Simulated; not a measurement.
A set of 12 reactions (ligand exchange), with CCSD(T)/CBS values in kJ/mol:

```
                                                                 reaction      ΔE
                                  `CB(C)BN` + `O=CO` → `CB(C)OC=O` + `BN`  -141.8
                   `C[SiH2][AlH][OH]` + `BO` → `BO[SiH2]C` + `[OH][AlH2]`   -89.3
                         `[CH3][GaH][Se]C` + HCl → `C[Se][GaH][Cl]` + CH₄  -138.0
            `C[CH2][Al]([NH2])[F]` + NH₃ → `C[CH2][Al]([NH2])[NH2]` + H–F   104.9
                  `C=CCS[SiH3]` + `B[SiH2]N` → `B[SiH2]N[SiH3]` + `C=CCS`     6.9
                      `[F][GeH2][CH2]Cl` + `BO` → `B[O][GeH2][F]` + `CCl`   -54.4
                                       `COB(N)F` + HBr → `COB(N)Br` + H–F    50.1
                       `[OH][InH][Br]` + `CNC` → `C[N](C)[InH][Br]` + H₂O     4.8
                         `O[SiH](O)[GeH3]` + CH₃SH → `CS[SiH](O)O` + GeH₄   -67.5
`[NH2][AlH][O][SiH2][SiH3]` + CH₃OH → `CO[SiH2][SiH3]` + `[NH2][AlH][OH]`    22.6
                 `[NH2][Ga]([F])[SH]` + H₂S → `[NH2][Ga]([SH])[SH]` + H–F    -6.8
                        `Cl[SiH2][SnH3]` + `SS` → `SS[SiH2]Cl` + `[SnH4]`   -37.6
```

Program: an electronic-structure code. Geometries: PBE0-D4/def2-TZVP. ΔE: electronic, gas phase. CBS: MP2 limit from def2 TZ/QZ plus the TZ coupled-cluster correction, frozen cores. This one scheme is used for every species. DFT in def2-TZVPP. B3LYP here is the variant with VWN-RPA as its local correlation; programs differ in this. def2 core potentials past Kr. For Br, Ga, Ge, In, Se, Sn outer-core shells are correlated without core-valence functions, which leaves a few kJ/mol of doubt a bond. Scalar relativity is left out up to krypton. One conformer a species, not always the lowest.

Q: Give the mean, mean absolute and largest difference (level minus CCSD(T)/CBS, kJ/mol) for: r2SCAN-D4, PBE0-D4, B3LYP-D4, B2PLYP, r2SCAN, PBE0, B3LYP, HF/def2-TZVPP, MP2/def2-TZVPP, MP2/def2-QZVPP, SCS-MP2/def2-QZVPP, HF/CBS(def2), MP2/CBS(def2), CCSD/CBS(def2). (Estimate.)

A: the program gave:
| level | mean | mean absolute | largest |
| --- | --- | --- | --- |
| r2SCAN-D4 | 2.7 | 5.6 | 11.2 |
| PBE0-D4 | 3.9 | 4.9 | 18.4 |
| B3LYP-D4 | 2.0 | 4.3 | 11.4 |
| B2PLYP | 1.6 | 6.3 | 13.6 |
| r2SCAN | 3.1 | 6.0 | 13.2 |
| PBE0 | 5.4 | 6.5 | 18.4 |
| B3LYP | 4.8 | 8.5 | 20.3 |
| HF/def2-TZVPP | -0.6 | 16.7 | 31.5 |
| MP2/def2-TZVPP | -3.3 | 3.6 | -8.9 |
| MP2/def2-QZVPP | -3.6 | 3.9 | -8.8 |
| SCS-MP2/def2-QZVPP | -2.2 | 4.7 | -12.0 |
| HF/CBS(def2) | -0.6 | 17.6 | 32.5 |
| MP2/CBS(def2) | -3.8 | 4.4 | -10.5 |
| CCSD/CBS(def2) | 0.6 | 2.1 | 4.5 |

The largest T1 diagnostic in the set is 0.016, for `O=CO` (customary mark 0.02).

CCSD(T)/CBS is a level of theory with its own doubt, and the functionals carry their triple-zeta basis error, so these figures describe this set and don't rank the functionals.

Wall times of runs on species here (2 to 14 atoms): PBE0-D4/def2-TZVPP single point (45 runs), 0.15 to 6 s each on 2 to 4 threads, plus one NVIDIA H100 GPU for one of the runs; B3LYP-D4/def2-TZVPP single point (45 runs), 0.25 to 8.5 s each on 2 to 4 threads, plus one NVIDIA H100 GPU for one of the runs; MP2/def2-QZVPP single point (25 runs), 3.5 to 34 s each on 2 to 4 threads, plus one NVIDIA H100 GPU for 3 of the runs; PBE0-D4/def2-TZVP vibrational analysis (38 runs), 0.8 s to 3.7 min each on 2 to 4 threads, plus one NVIDIA H100 GPU for 2 of the runs. They ran on various AMD EPYC, Arm Neoverse and Intel Xeon processors (where recorded). Some hosts and some GPUs were shared, and the program was a development build.
